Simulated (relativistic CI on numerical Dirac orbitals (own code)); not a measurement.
**Sg⁶⁶⁺: computed level list**

Computed by Dirac-Coulomb-Breit CI, KLI orbitals optimised for each configuration, model QED, unscaled Slater integrals (own radial code, finite nucleus).

CI space (outside the closed core [Ar] 3d10): 4s2 4p6 4d4, 4s2 4p6 4d3 4f, 4s2 4p5 4d5, 4s 4p6 4d5, 4s 4p6 4d4 4f, 4s2 4p6 4d2 4f 5s, 4s2 4p6 4d3 5s, 4s2 4p6 4d3 5p, 4s2 4p6 4d3 5d, 4s2 4p6 4d2 5s 5p, 4s2 4p6 4d3 5g, 4p6 4d6, 4p5 4d7, 4s2 4p6 4d2 5s2, 4s2 4p6 4d 4f 5s2, 4s 4p6 4d2 4f 5s2, 4s2 4p6 4d 5s2 5p. Double excitations out of closed p, d and f shells are left out; levels of such configurations are missing from the list, as are those of other unlisted configurations, and high levels can miss mixing partners.

The lowest level is 4s2 4p6 4d4 3P_0, with 62 % of that term; Hund's rules for 4s2 4p6 4d4 give 5D with J = 0, of which the calculation keeps J, while another term leads.

```csv
No.,Configuration,Term,J,E (eV),%,Next component (%),Lifetime (s)
1,4s2 4p6 4d4,3P,0,0.000,62,22 5D,
2,4s2 4p6 4d4,5D,1,113.643,52,48 3P,5.78e-08
3,4s2 4p6 4d4,1G,4,122.142,27,27 3F,
4,4s2 4p6 4d4,1D,2,124.904,22,22 5D,2.18e-05
5,4s2 4p6 4d4,3F,3,126.771,32,20 3G,2.81e-03
6,4s2 4p6 4d4,5D,2,232.732,62,15 3P,3.59e-08
7,4s2 4p6 4d4,5D,0,233.253,68,25 1S,2.81e-08
8,4s2 4p6 4d4,3H,4,235.684,41,30 5D,5.77e-08
9,4s2 4p6 4d4,5D,3,236.780,46,25 3G,5.79e-08
10,4s2 4p6 4d4,3H,5,239.337,65,35 3G,1.23e-07
11,4s2 4p6 4d4,1I,6,241.679,57,43 3H,1.01e-04
12,4s2 4p6 4d4,3D,1,243.097,47,37 3P,6.72e-08
13,4s2 4p6 4d4,3F,3,244.371,45,25 3G,9.71e-08
14,4s2 4p6 4d4,3G,4,245.649,49,42 1G,3.15e-07
15,4s2 4p6 4d4,3F,2,246.708,35,29 3P,1.98e-07
16,4s2 4p6 4d4,3F,2,255.279,56,27 3P,6.34e-08
17,4s2 4p6 4d4,3F,4,258.742,64,32 1G,2.30e-07
18,4s2 4p6 4d4,1D,2,268.074,55,21 3P,1.35e-06
19,4s2 4p6 4d4,1S,0,280.405,62,38 3P,3.44e-07
20,4s2 4p6 4d4,5D,4,355.272,44,23 3H,3.09e-08
21,4s2 4p6 4d4,5D,3,355.846,40,37 3F,2.79e-08
22,4s2 4p6 4d4,3D,1,359.286,40,31 3P,2.38e-08
23,4s2 4p6 4d4,3G,5,360.861,65,35 3H,5.50e-08
24,4s2 4p6 4d4,3H,6,361.349,57,43 1I,6.80e-08
25,4s2 4p6 4d4,3F,2,366.048,45,34 3P,3.76e-08
26,4s2 4p6 4d4,3D,3,367.367,37,27 1F,4.91e-08
27,4s2 4p6 4d4,1S,0,371.941,61,34 3P,6.39e-08
28,4s2 4p6 4d4,3P,1,377.304,84,12 3D,4.14e-08
29,4s2 4p6 4d4,3F,3,377.618,62,34 1F,5.60e-08
30,4s2 4p6 4d4,1G,4,377.881,59,25 3F,5.89e-08
31,4s2 4p6 4d4,1D,2,379.741,49,27 3P,6.00e-08
32,4s2 4p5 4d5,3F°,4,406.720,31,25 5D°,2.89e-11
33,4s2 4p5 4d5,3P°,2,411.000,23,18 3D°,2.72e-11
34,4s2 4p5 4d5,3D°,3,419.549,30,17 5P°,2.57e-11
35,4s2 4p5 4d5,3D°,1,425.400,25,14 3P°,1.54e-12
36,4s2 4p6 4d3 4f,3H°,4,448.714,42,28 5I°,8.46e-11
37,4s2 4p6 4d3 4f,3F°,2,452.832,38,17 3D°,9.30e-11
38,4s2 4p6 4d3 4f,3G°,3,460.981,40,21 5H°,8.64e-11
39,4s2 4p6 4d4,3F,4,482.088,45,20 1G,2.40e-08
40,4s2 4p6 4d4,3P,2,488.149,28,27 1D,2.37e-08
41,4s2 4p6 4d3 4f,3P°,2,493.608,21,18 3D°,3.45e-12
42,4s2 4p6 4d3 4f,3H°,5,497.273,24,17 3G°,4.40e-12
43,4s2 4p6 4d3 4f,3F°,3,501.853,22,19 3D°,4.55e-12
44,4s2 4p6 4d3 4f,3G°,4,503.303,21,17 3F°,5.05e-12
45,4s2 4p6 4d4,3P,0,504.007,60,36 1S,2.16e-08
46,4s2 4p6 4d3 4f,3D°,1,507.275,27,12 3P°,8.94e-14
47,4s2 4p5 4d5,7P°,4,516.891,30,23 5D°,1.98e-11
48,4s2 4p5 4d5,3F°,3,522.292,21,19 5P°,2.30e-11
49,4s2 4p5 4d5,5F°,5,522.881,31,27 5G°,2.78e-11
50,4s2 4p5 4d5,3H°,6,524.003,40,28 5G°,3.87e-11
51,4s2 4p5 4d5,3F°,2,524.779,21,17 5P°,8.46e-12
52,4s2 4p5 4d5,3P°,1,525.765,29,28 5P°,3.29e-11
53,4s2 4p5 4d5,3F°,4,527.926,33,19 1G°,2.26e-11
54,4s2 4p5 4d5,3I°,7,528.242,48,29 5H°,7.41e-11
55,4s2 4p5 4d5,3F°,3,529.214,20,17 5D°,7.38e-12
56,4s2 4p5 4d5,3P°,2,534.527,17,13 3D°,1.70e-12
57,4s2 4p5 4d5,3F°,4,535.120,33,18 5F°,3.92e-12
58,4s2 4p5 4d5,3H°,6,536.279,45,21 1I°,6.78e-11
59,4s2 4p5 4d5,3G°,5,536.400,30,21 3H°,3.41e-12
60,4s2 4p5 4d5,3D°,3,536.478,28,24 3F°,5.19e-12
61,4s2 4p5 4d5,3G°,4,536.569,25,25 3F°,2.19e-11
62,4s2 4p5 4d5,3P°,0,537.983,37,34 5D°,1.53e-12
63,4s2 4p5 4d5,3G°,5,538.583,37,25 3H°,4.82e-12
64,4s2 4p5 4d5,3D°,2,539.374,28,21 3F°,3.90e-12
65,4s2 4p5 4d5,3D°,1,540.532,29,16 3P°,3.56e-12
66,4s2 4p5 4d5,3F°,2,543.788,24,17 3P°,6.64e-12
67,4s2 4p5 4d5,3D°,1,544.317,24,14 3P°,1.89e-12
68,4s2 4p5 4d5,3G°,3,546.728,16,16 1F°,1.73e-12
69,4s2 4p5 4d5,1G°,4,549.037,15,15 3F°,1.65e-12
70,4s2 4p5 4d5,3D°,2,549.218,30,15 1D°,2.79e-12
```

Energies count from the lowest computed level; ° marks odd parity; lifetimes are radiative, by E1, M1, E2, M2, E3 decay to levels of this space only; some are left blank where a channel outside the calculation adds to the decay or the decay crosses a small, uncertain gap.

The mean weight of the leading LS term, summed over parents, in these 70 levels is 39 %, and that of the leading jj configuration (from the same eigenvectors) 94 %, so jj coupling describes them better and the LS labels are nominal.

At this charge energies of transitions that change n are usually good to better than 1 %, and those within a shell (Δn = 0) to a few per cent.

LS names give the leading component of a level, which can be under half, so a name can repeat, a term be missing and a line seem to break the LS rules.

The run behind this needed 2 s on one thread of Arm Neoverse V1. The host was shared, so the time is rough.
